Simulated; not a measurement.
No, 102 electrons, occupied as [Rn] 5f14 7s2 (the NIST ground configuration). All-electron calculation, scalar-relativistic Kohn-Sham, LDA (Slater exchange, VWN5 correlation), spin-polarised, spherical densities, finite nucleus; Fermi nuclear charge, rms radius 5.9 fm (estimated from 0.836 A^(1/3) + 0.57 fm); hard spherical wall at 3.5 bohr. Program: a radial shooting solver on a logarithmic mesh with Libxc functionals.

Radial electron density D(r) = 4 pi r^2 rho(r):

r (bohr),D(r) (e/bohr)
0.002318,91.04
0.002655,101.8
0.003066,113.2
0.003513,123.7
0.004057,133.9
0.004686,142.5
0.005368,148.7
0.0062,152.4
0.007103,153.0
0.008203,150.7
0.009474,145.8
0.01085,140.0
0.01253,134.5
0.01436,132.1
0.01659,134.5
0.01915,143.6
0.02194,157.9
0.02534,176.8
0.02904,193.8
0.03353,205.3
0.03873,205.8
0.04437,195.8
0.05124,179.4
0.05918,166.3
0.0678,165.2
0.0783,177.6
0.0897,194.5
0.1036,203.2
0.1196,191.9
0.1371,166.1
0.1583,140.1
0.1814,132.2
0.2095,142.2
0.2419,152.8
0.2771,145.4
0.3201,116.9
0.3667,84.65
0.4235,62.12
0.4891,55.50
0.5603,55.66
0.6471,53.08
0.7414,45.88
0.8562,36.32
0.9888,27.85
1.133,21.51
1.308,16.03
1.499,11.74
1.731,8.235
1.999,5.802
2.29,4.110
2.645,2.412
3.031,0.8345

D(r) has 5 maxima, at r = 0.00682, 0.0363, 0.104, 0.248, 0.556 bohr, and minima at 0.0146, 0.0641, 0.178, 0.505 bohr, inside which lie 1.81, 10.68, 30.26, 63.67 electrons.

The run behind this took 0.41 s of wall time on one thread (processor not recorded).
